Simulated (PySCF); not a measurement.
Species: Pt(CS)(CO)3, C₄O₃PtS (singlet state).
Bonds: Pt1–C2, Pt1–C4, Pt1–C6, Pt1–C8, C2–S3, C4–O5, C6–O7, C8–O9.

Theory: PySCF, TDDFT wB97X-D/def2-SVPD, vertical, gas phase, core orbitals frozen in the response, def2 core potentials past Kr. Geometry: PBE0-D3(BJ)/def2-SVP; no solvent, vibrations or thermal averaging. Spin–orbit coupling is left out.

```csv
state,E (eV),E (hartree),f,"main configurations (H = HOMO, L = LUMO)"
S1,3.81,0.1401,0.0000,"H-2/H-1→L/L+1 (≥71%), H→L/L+1 (≥22%)"
S2,3.99,0.1467,0.0006,"H-2/H-1→L/L+1 (≥49%), H→L/L+1 (≥18%)"
S3,4.00,0.1469,0.0008,H-2/H-1→L/L+1 (≥66%)
S4,4.09,0.1505,0.0001,"H→L/L+1 (≥56%), H-2/H-1→L/L+1 (≥21%)"
S5,4.10,0.1506,0.0002,"H-2/H-1→L/L+1 (≥50%), H→L/L+1 (≥23%)"
S6,5.05,0.1857,0.0019,"H→L+2 (67%), H→L+3 (13%)"
S7,5.09,0.1870,0.0026,"H-2/H-1→L+3 (≥36%), H→L+3 (23%), H-2/H-1→L+2 (≥15%)"
S8,5.13,0.1884,0.0014,"H-2/H-1→L+3 (≥36%), H-2/H-1→L+2 (≥24%), H-2/H-1→L+4 (≥14%)"
S9,5.15,0.1894,0.211,"H-2/H-1→L/L+1 (≥51%), H→L/L+1 (≥11%)"
```

Triplets (Tamm–Dancoff): T1 3.47 eV, H-2/H-1→L/L+1 (≥66%), H→L/L+1 (≥22%); T2 3.64 eV, H→L/L+1 (≥57%), H-2/H-1→L/L+1 (≥21%); T3 3.65 eV, H-2/H-1→L/L+1 (≥46%), H→L/L+1 (≥20%).

The lowest singlet comes at 325 nm (368 kJ/mol) in the ultraviolet; it is dark (f under 0.0005); its leading configuration is HOMO-2/HOMO-1→LUMO/LUMO+1 (≥71%). The strongest level in the table is S9 at 5.15 eV (241 nm, f = 0.211). It is the last of those listed, so stronger ones may follow. S2/S3 and S4/S5 lie within about 0.01 eV of each other in each set. For S1 the Löwdin share of platinum is 48% in HOMO-2 and 10% in LUMO+1. Weighted by f, the mean energy of these states is 5.14 eV. The listed states span 1.34 eV, and the widest gap between neighbours is 0.95 eV (S5 to S6). Of the 9 states listed, 1 reaches f = 0.01 and 3 stay under 0.0005. All these states lie below the vertical ionisation energy of 8.98 eV (ΔSCF). Orbitals of the list HOMO-3 to LUMO+2 that lie within 0.01 eV of each other are written together with a slash and their weights summed (≥ marks a lower bound); for degenerate orbitals outside that list single weights are arbitrary. The window holds the lowest 10 singlets. The highest level found (5.25 eV, f 0.0002 so far) is left out, since the window may have cut off a degenerate partner.

Time and hardware: the TDDFT wB97X-D/def2-SVPD run behind this (9 atoms in its input) took 3.5 min of wall time on one thread of Intel Xeon 6975P-C, with a peak memory of 1.2 GiB. The host was shared with other jobs.
